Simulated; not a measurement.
Reactions of CH4AlClO, SMILES `O[CH2][AlH][Cl]`.

Gas-phase electronic energies from the program, PBE0-D4/def2-TZVP geometries. CCSD(T)/CBS is the MP2 limit (def2-TZVPP, def2-QZVPP) plus CCSD(T) − MP2 in def2-TZVPP, frozen cores. This one scheme is used for every species. DFT in def2-TZVPP. B3LYP here is the variant with VWN-RPA as its local correlation; programs differ in this. Scalar relativity is left out up to krypton. Each species was taken in one conformer, which may not be the lowest. Close contacts that the SMILES don't draw, and that count in the energies: H···Al 1.99 Å in `B[NH][AlH][Cl]`.

| reaction | B3LYP-D4 (eV) | B2PLYP (eV) | MP2/CBS(def2) (eV) | CCSD(T)/CBS(def2) (eV) |
| --- | --- | --- | --- | --- |
| `O[CH2][AlH][Cl]` + `C[SiH](C)C` → `C[SiH](C)[AlH][Cl]` + `CCO` | 0.15 | 0.15 | 0.22 | 0.14 |
| `O[CH2][AlH][Cl]` + CH₃NH₂ → `C[NH][AlH][Cl]` + CH₃OH | -1.24 | -1.27 | -1.29 | -1.25 |
| `O[CH2][AlH][Cl]` + `C=CF` → `C=[CH][AlH][Cl]` + `OCF` | -0.60 | -0.65 | -0.68 | -0.65 |
| `O[CH2][AlH][Cl]` + `[NH2][AlH2]` → `OC[NH][AlH2]` + `[AlH2][Cl]` | 0.24 | 0.22 | 0.27 | 0.24 |
| `O[CH2][AlH][Cl]` + `[CH3][Zn][N](C)C` → `C[N](C)[AlH][Cl]` + `[CH3][Zn][CH2]O` | -0.70 | -0.69 | -0.68 | -0.68 |
| `O[CH2][AlH][Cl]` + `NBO` → `OBNCO` + `[AlH2][Cl]` | 0.27 | 0.25 | 0.29 | 0.26 |
| `O[CH2][AlH][Cl]` + `N=C(F)CO` → `O[CH2][Al]([OH])[Cl]` + `CC(=N)F` | -2.40 | -2.45 | -2.55 | -2.44 |
| `O[CH2][AlH][Cl]` + `BNC(C)O` → `B[NH][AlH][Cl]` + `CC(O)CO` | -1.10 | -1.16 | -1.28 | -1.25 |
| `O[CH2][AlH][Cl]` + `N#CCC#N` → `N#[C][AlH][Cl]` + `N#CCCO` | -0.97 | -1.04 | -1.07 | -1.06 |
| `O[CH2][AlH][Cl]` + `CC(C)(C)C[Si](C)(F)F` → `CC(C)(C)[CH2][AlH][Cl]` + `C[Si](F)(F)CO` | -0.02 | -0.05 | -0.05 | -0.04 |

Largest T1 diagnostic: 0.014, for `[CH3][Zn][N](C)C`.

Wall-clock times of runs on species here (4 to 23 atoms): PBE0-D4/def2-TZVPP single point (30 runs), 0.5 to 14 s each on 2 to 6 threads, plus one NVIDIA H100 GPU for 2 of the runs; PBE0-D4/def2-TZVP vibrational analysis (23 runs), 2.9 s to 4.2 min each on 2 to 4 threads, plus one NVIDIA H100 GPU for one of the runs. They ran on various AMD EPYC, Arm Neoverse and Intel Xeon processors (where recorded). Some hosts and some GPUs were shared with other jobs. The program was a development build.
